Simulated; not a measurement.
Question: Coherent X-ray form factor from a spherical all-electron density. All-electron calculation, scalar-relativistic Kohn-Sham, r2SCAN, spin-polarised, spherical densities, finite nucleus; meta-GGA in the generalised Kohn-Sham scheme; Fermi nuclear charge, rms radius of each element as measured or else 0.836 A^(1/3) + 0.57 fm. Program: a radial shooting solver on a logarithmic mesh with Libxc functionals.

sin(theta)/lambda (1/angstrom)  f0 (electrons)
0.05                                    62.923
0.1                                     62.694
0.15                                    62.315
0.2                                     61.791
0.25                                    61.128
0.3                                     60.335
0.4                                     58.391
0.5                                     56.046
0.6                                     53.394
0.8                                     47.554
1                                       41.576
1.25                                    34.667
1.5                                     28.853
2                                       20.768

The species is in the configuration that NIST lists as its ground one. Which atom or ion scatters so?

Answer: The lawrencium ion Lr40+, [Kr] 4d10 4f14 5s2 5p1. Extrapolating in s^2 from the first two rows gives f0(0) = 63.0, near the electron count 63; among species with that count, the fall with angle is slower the higher Z, and the table is that of Z = 103; from so few rows the species is fixed only to a neighbour or two.

The calculation behind this took 0.24 s of wall time on one thread (processor not recorded).
